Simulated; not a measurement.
Problem. Species: At III. Configuration: [Xe] 4f14 5d10 6p(up 2, down 2) 6s(up 1, down 0) (spins set by hand, not the high-spin state). Method: scalar-relativistic Kohn-Sham, PBE, spin-polarised, spherical densities, finite nucleus; Fermi nuclear charge, rms radius 5.5391 fm; computed with a radial shooting solver on a logarithmic mesh with Libxc functionals. Some entries of the table are withheld. Estimate them.

| orbital | occ. | eigenvalue (Ry) | r(max) (bohr) | <r^2> (bohr^2) |
|---|---|---|---|---|
| 1s up | 1 | -7046.928 | 0.009303 | 0.0003253 |
| 1s down | 1 | -7046.925 | 0.009303 | 0.0003253 |
| 2s up | 1 | -1278.935 | 0.05433 | 0.004911 |
| 2s down | 1 | -1278.934 | 0.05433 | 0.004911 |
| 2p up | 3 | -1088.444 | 0.04555 | 0.004236 |
| 2p down | 3 | -1088.443 | 0.04555 | 0.004236 |
| 3s up | 1 | -313.2287 | 0.1533 | 0.03151 |
| 3s down | 1 | -313.2269 | 0.1533 | 0.03151 |
| 3p up | 3 | -259.1538 | 0.1542 | 0.03294 |
| 3p down | 3 | -259.1519 | 0.1542 | 0.03294 |
| 3d up | 5 | -206.3963 | 0.1257 | 0.02731 |
| 3d down | 5 | -206.3946 | 0.1257 | 0.02731 |
| 4s up | 1 | -74.95318 | 0.3435 | 0.1489 |
| 4s down | 1 | -74.95021 | 0.3435 | 0.1489 |
| 4p up | 3 | -57.23489 | 0.3636 | 0.1713 |
| 4p down | 3 | -57.23156 | 0.3636 | 0.1713 |
| 4d up | 5 | -37.46802 | 0.3684 | 0.1903 |
| 4d down | 5 | -37.46418 | 0.3684 | 0.1903 |
| 4f up | 7 | -15.84402 | 0.3275 | 0.2071 |
| 4f down | 7 | -15.83988 | 0.3275 | 0.2070 |
| 5s up | 1 | -15.23658 | 0.7361 | 0.6959 |
| 5s down | 1 | -15.22940 | 0.7362 | 0.6955 |
| 5p up | 3 | -10.12604 | 0.8195 | 0.8999 |
| 5p down | 3 | -10.11648 | 0.8196 | 0.8979 |
| 5d up | 5 | (1) | 0.9641 | 1.427 |
| 5d down | 5 | (2) | 0.9628 | 1.416 |
| 6s up | 1 | -2.83936 | 1.685 | 3.910 |
| 6s down | 0 | -2.77820 | 1.684 | 3.938 |
| 6p up | 2 | (3) | 2.051 | 6.028 |
| 6p down | 2 | (4) | 2.063 | 6.159 |

Solution. 
(1) 5d up eigenvalue (Ry): -4.44048
(2) 5d down eigenvalue (Ry): -4.41730
(3) 6p up eigenvalue (Ry): -1.77707
(4) 6p down eigenvalue (Ry): -1.72688

Cost: the calculation behind this took 0.39 s (wall time) on one thread (processor not recorded).
